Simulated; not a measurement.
`FB(Cl)B1O[SiH]1F`. Charge 0, multiplicity 1.

Z-matrix (Å, degrees):
```
Si
F 1 1.589
B 1 1.894 2 122.8
O 1 1.713 2 112.5 3 -48.6
H 1 1.474 2 106.9 3 -171.7
B 3 1.681 1 162.4 2 80.4
Cl 6 1.752 3 119.0 1 -78.4
F 6 1.317 3 123.0 1 97.6
```

Q: List the harmonic frequencies (cm⁻¹, unscaled) at PBE0-D4/def2-TZVP. (An estimate is asked.)

A: The calculation gave: 45, 66, 128, 197, 259, 289, 446, 493, 553, 561, 723, 811, 842, 947, 1010, 1298, 1428, 2276.

Q: Is this a minimum?

A: Yes, all 18 modes are real.

Q: Give the ideal-gas thermochemistry at 298.15 K and 1 bar (rigid rotor, harmonic oscillator; point group C1, symmetry number 1).

A: Zero-point energy 74.0 kJ/mol; H(298) − E = 97.1 kJ/mol; entropy 381.9 J/(mol·K), of which translation 170.5, rotation 123.5, vibration 87.9; G(298) − E = -16.8 kJ/mol. Modes under 100 cm⁻¹ are hindered rotations or soft bends, so the harmonic entropy is rough.

Q: And at 400, 500, 600, 800 and 1000 K?

A: 
| T (K) | H − E (kJ/mol) | S (J/mol/K) | G − E (kJ/mol) |
| --- | --- | --- | --- |
| 400 | 109.5 | 417.5 | -57.5 |
| 500 | 123.0 | 447.7 | -100.8 |
| 600 | 137.6 | 474.2 | -147.0 |
| 800 | 168.6 | 518.8 | -246.4 |
| 1000 | 201.4 | 555.4 | -354.0 |

Q: Rotational constants (cm⁻¹)?

A: 0.114, 0.02685, 0.02328.

Wall-clock times of runs on this molecule (8 atoms): PBE0-D4/def2-TZVP relaxation, 77 s; PBE0-D4/def2-TZVP vibrational analysis, 2.5 min. They ran on 4 threads of Arm Neoverse V1. The hosts were shared, so the times are rough. The program was a development build.
